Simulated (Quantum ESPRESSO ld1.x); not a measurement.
The numbers below are computed, except where a source is named.
ld1.x (Quantum ESPRESSO 7.5) input

```
 &input
    atom='Pa',
    iswitch=1,
    rel=0,
    lsd=1,
    dft='SLA-VWN',
    config='[Rn] 5f2 7s2',
    verbosity='high',
    prefix='ld1',
    max_out_wfc=37,
    file_charge='ld1.rho',
 /
```

Command: `OMP_NUM_THREADS=1 ld1.x < ld1.in > ld1.out`

It prints (banner and zero overlaps left out):

```
     Program LD1 v.7.5 starts

     --------------------------- All-electron run ----------------------------

     atomic number is 91.00
     dft =SLA-VWN   lsd =1 sic =0 latt =0  beta=0.20 tr2=1.0E-14
     Exchange-correlation= SLA-VWN
                           (   1   2   0   0   0   0   0)
     mesh =2015 r(mesh) =  99.59784 a.u. xmin = -7.00 dx = 0.00800
     1 Ry =  13.60569312 eV

     n l     nl                  e(Ry)          e(Ha)          e(eV)
     1 0     1S 1( 1.00)   -7213.243152713   -3606.621576357 -98141.1727574
     2 0     2S 1( 1.00)   -1248.320244912    -624.160122456 -16984.2621715
     2 1     2P 1( 3.00)   -1207.519611794    -603.759805897 -16429.1412781
     3 0     3S 1( 1.00)    -313.518093731    -156.759046866  -4265.6309718
     3 1     3P 1( 3.00)    -293.555434109    -146.777717055  -3994.0251511
     4 0     4S 1( 1.00)     -78.709281358     -39.354640679  -1070.8943281
     4 1     4P 1( 3.00)     -69.546333914     -34.773166957   -946.2260771
     3 2     3D 1( 5.00)    -256.145119754    -128.072559877  -3485.0318943
     5 0     5S 1( 1.00)     -17.534102242      -8.767051121   -238.5636143
     5 1     5P 1( 3.00)     -14.028920170      -7.014460085   -190.8731827
     4 2     4D 1( 5.00)     -52.447396546     -26.223698273   -713.5831825
     6 0     6S 1( 1.00)      -3.169888222      -1.584944111    -43.1285264
     5 2     5D 1( 5.00)      -7.933444051      -3.966722025   -107.9400052
     4 3     4F 1( 7.00)     -28.794627531     -14.397313765   -391.7708658
     6 1     6P 1( 3.00)      -2.178791141      -1.089395571    -29.6439636
     5 3     5F 1( 2.00)      -1.240910429      -0.620455214    -16.8834465
     7 0     7S 1( 1.00)      -0.656414656      -0.328207328     -8.9309764
     1 0     1S 2( 1.00)   -7213.243182283   -3606.621591142 -98141.1731597
     2 0     2S 2( 1.00)   -1248.318690345    -624.159345172 -16984.2410205
     2 1     2P 2( 3.00)   -1207.518732918    -603.759366459 -16429.1293204
     3 0     3S 2( 1.00)    -313.501357967    -156.750678983  -4265.4032701
     3 1     3P 2( 3.00)    -293.539910790    -146.769955395  -3993.8139456
     4 0     4S 2( 1.00)     -78.700024324     -39.350012162  -1070.7683797
     4 1     4P 2( 3.00)     -69.536678264     -34.768339132   -946.0947052
     3 2     3D 2( 5.00)    -256.133342528    -128.066671264  -3484.8716570
     5 0     5S 2( 1.00)     -17.467943511      -8.733971755   -237.6634789
     5 1     5P 2( 3.00)     -13.958489678      -6.979244839   -189.9149270
     4 2     4D 2( 5.00)     -52.436534807     -26.218267403   -713.4354010
     6 0     6S 2( 1.00)      -3.105206279      -1.552603140    -42.2484837
     5 2     5D 2( 5.00)      -7.854418393      -3.927209196   -106.8648063
     4 3     4F 2( 7.00)     -28.779480229     -14.389740115   -391.5647762
     6 1     6P 2( 3.00)      -2.125435418      -1.062717709    -28.9180220
     5 3     5F 2( 0.00)      -1.161197614      -0.580598807    -15.7988984
     7 0     7S 2( 1.00)      -0.648350999      -0.324175499     -8.8212647

     final scf error:  2.2E-15 reached in  36 iterations

     Etot =  -50002.098319 Ry,  -25001.049159 Ha, -680313.205230 eV
     Total magnetization:    2.00 Bohr mag.

     Ekin =   49987.964450 Ry,   24993.982225 Ha,  680120.904156 eV
     Encl = -118590.187322 Ry,  -59295.093661 Ha,-1613501.696098 eV
     Eh   =   19434.649058 Ry,    9717.324529 Ha,  264421.871030 eV
     Exc  =    -834.524505 Ry,    -417.262252 Ha,  -11354.284318 eV
```

Run on one thread of a shared host, so times are rough (Intel(R) Xeon(R) Processor @ 2.60GHz): 0.49 s of CPU time, 1.7 s wall, 36 iterations on 2015 mesh points.
